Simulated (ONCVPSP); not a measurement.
## Pa: one change to an ONCV potential, before and after

```
Element                 : protactinium (Pa)
Generator               : ONCVPSP 4.0.1
Type                    : optimised norm-conserving Vanderbilt (ONCV)
Functional              : PBEsol
Relativity              : scalar-relativistic
Frozen core             : [Xe] 4f14 5d10
Valence charge          : 13
Reference configuration : 5f2 6s2 6p6 6d1 7s1.5 (charge +0.5)
Partial waves           : 6s+7s: rc 2.50 bohr, ncon 4, nbas 8, qcut 4.5 1/bohr, 3 projectors, debl 1.8 Ha; 6p: rc 2.20 bohr, ncon 4, nbas 7, qcut 3.4 1/bohr, 1 projector; 6d: rc 4.00 bohr, ncon 4, nbas 9, qcut 3.3 1/bohr, 2 projectors, debl 3.1 Ha; 5f: rc 1.95 bohr, ncon 4, nbas 8, qcut 8.6 1/bohr, 2 projectors, debl 3.6 Ha
Local potential         : polynomial inside 1.55 bohr (lpopt 5, dvloc0 2 Ha)
Core correction         : Teter function, fcfact 2.75, rcfact 1.05
```

All-electron outer shells of the reference configuration (PBEsol, scalar-relativistic, ld1.x):

| shell | level (eV) | outermost node (bohr) | outermost maximum (bohr) |
| --- | --- | --- | --- |
| 5d | -95.92 | 0.43 | 0.82 |
| 6s | -48.59 | 0.80 | 1.39 |
| 6p | -25.28 | 0.91 | 1.65 |
| 7s | -6.61 | 1.79 | 3.45 |
| 5f | -5.21 | 0.45 | 1.11 |
| 6d | -5.02 | 1.10 | 2.43 |

Change: all radii but the core radius scaled by about 0.95 (s 2.38, p 2.08, d 3.80, f 1.86 bohr); local potential polynomial inside 1.48 bohr (lpopt 5, dvloc0 2 Ha).

Cutoffs: the cutoffs (Ha) at which the residual kinetic energy of the hardest occupied pseudo-wave falls to 1 and 0.1 mHa per electron; they do not see the model core or the augmentation charge, which bear on the density cutoff. Errors are all-electron minus pseudo energies relative to the spin-unpolarised reference configuration.

Problem. Predict the effect on cutoff, ghosts and configuration errors.

Solution. The potential gets neither clearly harder nor softer (29 Ha and 33 Ha → 31 Ha and 34 Ha); the f channel sets the loose cutoff, while the largest relative change is in p, which becomes harder; the lowest positive-energy flag moves from s at 92.9 eV to p at 9.9 eV; of the 4 tests that both files solve, the error grows in 0 and shrinks in 1 by more than 15 % and 0.3 meV (median size 2.9 → 2.9 meV); neither file shows a bound ghost.

```tsv
quantity	base	changed
cutoff, loose	29 Ha	31 Ha
cutoff, tight	33 Ha	34 Ha
loose cutoff by channel	s 7.4 Ha, p 23 Ha, d 3.8 Ha, f 29 Ha	s 8.0 Ha, p 28 Ha, d 3.9 Ha, f 31 Ha
bound ghosts	none	none
GHOST(+) flags under 300 eV	s at 92.9 eV, d at 196.9 eV	p at 9.9 eV, s at 79.3 eV, d at 167.6 eV
error for 5f2 6s2 6p6 6d1 7s2, meV [ΔE -2.69 eV]	+1.3	+1.4
error for 5f2 6s2 6p6 6d1 7s1, meV [ΔE 3.94 eV]	-2.6	-2.3
error for 5f2 6s2 6p6 6d1 7s0, meV [ΔE 15.75 eV]	-15	-12
error for 5f2 6s2 6p6 6d2 7s1, meV [ΔE -0.82 eV]	-3.2	-3.6
rms error of d²Exc/dni dnj with the model core, mHa	3.97	3.96
```

Time and hardware: of two timed runs behind this, the shorter needed 6.7 s of wall time and the longer 6.9 s, on one thread (processor not recorded).
